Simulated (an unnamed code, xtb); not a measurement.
**C2H6SSi: 8 structures ranked**

8 gas-phase structures of C2H6SSi, found in a search over its isomers (lower ones may exist). Each was relaxed with GFN2-xTB; where two conformers were screened, the lower at r2SCAN-D4/def2-SVP is listed:

A. `C[Si@@H]1CS1`, a singlet
B. `C[Si](C)=S`, a singlet
C. `C1CS[SiH2]1`, a singlet
D. `C[C@@H]1[SiH2]S1`, a singlet
E. `C=C[SiH2]S`, a singlet
F. `CC[SiH]=S`, a singlet
G. `C=CS[SiH3]`, a singlet
H. `[SiH3][C@@H]1CS1`, a singlet

Question: Estimate their order in r2SCAN-D4/def2-SVP energy at these geometries, lowest first.

Answer: Calculated order at r2SCAN-D4/def2-SVP: B (0.0), F (14.5), A (18.4), C (22.1), E (25.7), D (27.2), G (35.4), H (44.7) kcal/mol.

Energies above the lowest of each column, in kcal/mol; the last columns are at B3LYP/6-31G* geometries and were run for some of them only (a dash: not run or not comparable):

| structure | GFN2-xTB | HF/STO-3G | r2SCAN-D4/def2-SVP | B3LYP/6-31G* | CCSD(T)/def2-SVP + ΔMP2/def2-TZVPP |
| --- | --- | --- | --- | --- | --- |
| B | 4.5 | 20.1 | 0.0 | 0.0 | 0.0 |
| F | 0.0 | 33.3 | 14.5 | 13.3 | 14.5 |
| A | 26.8 | 17.3 | 18.4 | 19.0 | 16.6 |
| C | 8.2 | 0.0 | 22.1 | – | – |
| E | 23.5 | 28.7 | 25.7 | – | – |
| D | 19.0 | 27.4 | 27.2 | – | – |
| G | 17.6 | 31.5 | 35.4 | – | – |
| H | 29.1 | 31.4 | 44.7 | – | – |

CCSD(T)/def2-SVP + ΔMP2/def2-TZVPP puts B lowest of those it was run on; GFN2-xTB picks F, HF/STO-3G picks C. Flexible structures stand in one conformer each, not always the lowest. Frequencies (B3LYP/6-31G*) were run for A, B, F alone. The ΔMP2 step shifts differences by up to 4.9 kcal/mol, which makes them less sure. ΔMP2 is the change of the MP2 energy from the smaller to the larger basis.

Over these structures GFN2-xTB departs from r2SCAN-D4/def2-SVP by 8.2 kcal/mol on average once a common shift is removed. The r2SCAN-D4/def2-SVP energy: about 6.7 s on a shared host (unnamed code, xtb 6.7.1 (Pople sets with spherical d functions)).

Hardware for the timed runs behind this: one thread of AMD EPYC (Zen 3). The machines were shared, and the unnamed code was a development build.
